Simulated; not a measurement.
Nd4+, configuration [Xe] 4f2.

All-electron calculation, Dirac Kohn-Sham, BLYP, spin-unpolarised, spherical densities, point nucleus; open shells fill j = l - 1/2 first. Program: a radial shooting solver on a logarithmic mesh with Libxc functionals.

Energy parts (eV):
| part | energy |
|---|---|
| total | -261985.19 |
| kinetic | 282594.95 |
| electron-nucleus | -637326.26 |
| Hartree | 98790.60 |
| exchange-correlation | -6044.48 |

Orbitals (lengths in bohr, moments of r in powers of bohr; <r^-3> diverges for s and p1/2; r(max) is where P^2 peaks):
orbital  occ.  eigenvalue (eV)  <r^-3>      <r^4>   r(max)
1s1/2       2        -43418.89       -  1.526e-06  0.01509
2s1/2       2        -7062.903       -  0.0002480  0.08565
2p1/2       2        -6684.520       -  0.0001551  0.06508
2p3/2       4        -6164.342    7951  0.0001967  0.07052
3s1/2       2        -1574.218       -   0.009935   0.2440
3p1/2       2        -1412.707       -   0.009171   0.2309
3p3/2       4        -1308.925    1632    0.01096   0.2426
3d3/2       4        -1027.607   270.0   0.008226   0.1942
3d5/2       6        -1005.187   243.7   0.008695   0.1975
4s1/2       2        -354.1090       -     0.2474   0.5645
4p1/2       2        -293.0068       -     0.2857   0.5716
4p3/2       4        -270.1545   360.7     0.3394   0.5963
4d3/2       4        -169.5328   50.32     0.4972   0.6108
4d5/2       6        -165.4404   44.97     0.5249   0.6188
4f5/2       2         -49.7639   6.213      2.273   0.6340
4f7/2       0         -49.2485   6.049      2.347   0.6381
5s1/2       2         -82.7199       -      6.888    1.282
5p1/2       2         -64.9275       -      10.31    1.384
5p3/2       4         -61.1496   59.52      12.25    1.446

The highest occupied level is 4f5/2 at -49.764 eV. The density falls to 0.001 e/bohr^3 at r = 3.24 bohr. Summed over all electrons, <r^2> = 33.91 bohr^2, which gives a Langevin (diamagnetic) susceptibility term of -26.9 x 10^-6 cm^3/mol.

Run time: the calculation behind this took 0.16 s of wall time on one thread (processor not recorded).
